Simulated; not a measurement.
Reactions of CH6BFGe, SMILES `B[CH2][GeH2][F]`.

Program: an electronic-structure code. Geometries: PBE0-D4/def2-TZVP. ΔE: electronic, gas phase. CBS: MP2 limit from def2 TZ/QZ plus the TZ coupled-cluster correction, frozen cores. This one scheme is used for every species. Elements past krypton have def2 core potentials. For Ge, Te outer-core shells are correlated without core-valence functions, which leaves a few kJ/mol of doubt a bond. Scalar relativity is left out up to krypton. One conformer a species, not always the lowest.

Task: Order these by ΔE at CCSD(T)/CBS, lowest first. (An estimate is asked.)
A. `B[CH2][GeH2][F]` + `NB(O)O` → `B[CH2][GeH2][NH2]` + `OB(O)F`
B. `B[CH2][GeH2][F]` + `C=C` → `C=C[CH2][GeH2][F]` + BH₃
C. `B[CH2][GeH2][F]` + `FBBF` → `F[BH][GeH2][F]` + `BCBF`
D. `B[CH2][GeH2][F]` + `N[B]([SiH3])[GeH3]` → `BB(N)[SiH3]` + `[F][GeH2][CH2][GeH3]`
E. `B[CH2][GeH2][F]` + `NC[TeH]` → `BNC[TeH]` + `[CH3][GeH2][F]`
F. `B[CH2][GeH2][F]` + `[SiH3]O[SiH2]S` → `BO[SiH2]S` + `[F][GeH2][CH2][SiH3]`
G. `B[CH2][GeH2][F]` + `FCC[SiH3]` → `FC[CH2][GeH2][F]` + `BC[SiH3]`

Result: E (-34.1 kcal/mol), C (-7.2 kcal/mol), F (-3.5 kcal/mol), G (-0.9 kcal/mol), A (+1.1 kcal/mol), D (+11.0 kcal/mol), B (+13.7 kcal/mol).

Largest T1 diagnostic: 0.014, for `FBBF`.

Wall times of runs on species here: PBE0-D4/def2-TZVP vibrational analysis (15 runs), 3.5 s to 3.7 min each. They ran on 2 to 4 threads of various AMD EPYC, Arm Neoverse and Intel Xeon processors (where recorded). Some shared hosts; development build.
